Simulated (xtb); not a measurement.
FGa, triplet, from a rough starting geometry (GFN-xTB shapes and energies of metal compounds can be far from the true ones) (the spin is typed, not shown lowest).

Here is a job for xtb.
```
$ xtb mol.xyz --gfn 2 --uhf 2 --opt vtight --json

# file mol.xyz
2

Ga    -0.55783220    -0.45326695    -0.65812658
F      0.47351573     0.42622005     0.63946246
```

Question: Estimate the dipole moment that GFN2-xTB run with xtb returns for this input.

Answer: 1.68 D

Question: Estimate the total energy at the end of the optimisation that GFN2-xTB returns for this input.

Answer: -5.7698 Eh
